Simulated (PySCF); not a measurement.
Compound: C5H9BO2S.
Z-matrix (Å and degrees, PBE0-D3(BJ)/def2-SVP geometry), rows numbered from 1:
```
C 
C   1  1.4879
S   2  1.6267  1  123.92
C   2  1.5152  1  116.46  3  -178.50
C   4  1.5277  2  111.17  1   108.00
C   5  1.5149  4  109.65  2  -175.43
O   6  1.4129  5  111.70  4    52.32
B   7  1.3544  6  120.20  5   -26.41
O   8  1.3642  7  122.90  6    -1.11
H   1  1.1023  2  109.61  3  -122.14
H   1  1.0958  2  111.03  3     0.45
H   1  1.1032  2  109.93  3   122.65
H   4  1.1049  2  107.06  1  -133.34
H   5  1.1035  4  109.06  2   -54.85
H   5  1.0991  4  109.16  2    62.52
H   6  1.1007  5  110.76  4   172.48
H   6  1.1042  5  110.34  4   -68.91
H   8  1.2045  7  118.89  6   178.66
```

Theory: TDDFT CAM-B3LYP/def2-SVPD, vertical, gas phase, core orbitals frozen in the response (PySCF 2.14.0, density-fitted response routines).

Kohn–Sham orbitals with the atoms that hold most of them (Löwdin shares over 4%, at most four atoms; ? is withheld):

```tsv
orbital	ε (eV)	atoms
HOMO-3	-10.74	O7 33%, O9 16%, C5 10%, C6 10%
HOMO-2	-10.31	O7 37%, O9 22%, C6 12%, H17 6%
HOMO-1	-9.43	S3 44%, C2 22%, O9 6%, C1 5%
HOMO	?	?
LUMO	-1.13	?
LUMO+1	0.84	B8 35%, S3 9%, C6 6%, C1 6%
LUMO+2	1.27	B8 17%, O7 15%, O9 15%, S3 8%
```

(1) Give the leading atoms of the HOMO.

(2) Give the leading atoms of the LUMO.

(3) What is the HOMO energy, and the HOMO–LUMO gap?

Results:

(1) S3 (bonded to C) 74%; C2 (bonded to 2 C and S) 12%; C1 (bonded to C and 3 H) 5%. By element: sulfur 74%, carbon 17% or more.

(2) S3 (bonded to C) 40%; C2 (bonded to 2 C and S) 39%; C1 (bonded to C and 3 H) 6%; C4 (bonded to 2 C, O and H) 4%. By element: carbon 49% or more, sulfur 40%.

(3) ε(HOMO) = -7.98 eV; the gap is 6.85 eV (0.2516 hartree).

Question: How does S1 compare with the orbital gap of 6.85 eV?

Answer: S1 is at 2.60 eV (f = 0.0001), 4.25 eV below the gap, made of HOMO→LUMO (99%). Without the coupling terms of the response equations the lowest excitation would equal the gap.

Question: One configuration dominates each of S1 and S2. Which, and how do the shares of the two leading atoms of either orbital change from the occupied to the empty one?

Answer: 
- S1 (2.60 eV, f 0.0001), HOMO→LUMO (99%): S3 74% → 40%, C2 12% → 39%; low, almost dark, from the terminal sulfur into the C=S bond, the pattern of n→π*
- S2 (5.45 eV, f 0.221), HOMO-1→LUMO (95%): S3 44% → 40%, C2 22% → 39%

Löwdin shares depend on the basis, the more so with diffuse functions.

The run took 6.8 min of wall time on an Arm Neoverse N1 with one thread, on a shared host, and the process peaked at 1.4 GiB of memory.

One conformer stands for the species.
